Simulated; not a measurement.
Values are calculated unless marked as measured or tabulated.
Isoelectronic series with 32 electrons, each ion in its NIST ground configuration. Code: a radial shooting solver on a logarithmic mesh with Libxc functionals. Model: scalar-relativistic Kohn-Sham, LDA (Slater exchange, Perdew-Wang correlation), spin-polarised, spherical densities, finite nucleus; open shells are filled with parallel spins first (spin-orbit coupling, left out, can overturn this in heavy ions); Fermi nuclear charge, rms radius of each element as measured or else 0.836 A^(1/3) + 0.57 fm. Total energies (hartree) and orbital eigenvalues (Ry) (* marks an orbital that is empty in some or all of the ions):

ion        configuration  E (hartree)   4p down*      4p up    4s down      4s up
Tc11+  [Ar] 3d10 4s2 4p2  -4242.74718  -16.50771  -16.78911  -18.87629  -19.15897
Cd16+  [Ar] 3d10 4s2 4p2  -5492.12750  -29.44428  -29.79669  -32.76003  -33.11421
I21+   [Ar] 3d10 4s2 4p2  -6918.12027  -45.69866  -46.12081  -50.11841  -50.54271
Ce26+  [Ar] 3d10 4s2 4p2   -8526.0528  -65.27988  -65.77149  -71.01818  -71.51216
Eu31+  [Ar] 3d10 4s2 4p2  -10322.2436  -88.21908  -88.78039  -95.56058  -96.12423
Er36+  [Ar] 3d10 4s2 4p2  -12314.2341  -114.5614  -115.1930  -123.8778  -124.5113
Ta41+  [Ar] 3d10 4s2 4p2  -14510.9080  -144.3630  -145.0657  -156.1338  -156.8377
Pt46+  [Ar] 3d10 4s2 4p2  -16922.8078  -177.6896  -178.4645  -192.5296  -193.3041
Bi51+  [Ar] 3d10 4s2 4p2  -19562.4532  -214.6164  -215.4650  -233.3092  -234.1547
Ra56+  [Ar] 3d10 4s2 4p2  -22444.6154  -255.2280  -256.1519  -278.7681  -279.6849
Np61+  [Ar] 3d10 4s2 4p2  -25588.3515  -299.6183  -300.6195  -329.2813  -330.2693
Cf66+  [Ar] 3d10 4s2 4p2  -29015.2813  -347.8917  -348.9728  -385.2947  -386.3534
Lr71+  [Ar] 3d10 4s2 4p2  -32753.3013  -400.1630  -401.3271  -447.3767  -448.5050
Hs76+  [Ar] 3d10 4s2 4p2  -36838.8169  -456.5579  -457.8088  -516.2640  -517.4597

Time and hardware: 14 timed runs behind this needed 0.13 to 0.16 s of wall time each (median 0.15 s), on one thread (processor not recorded).
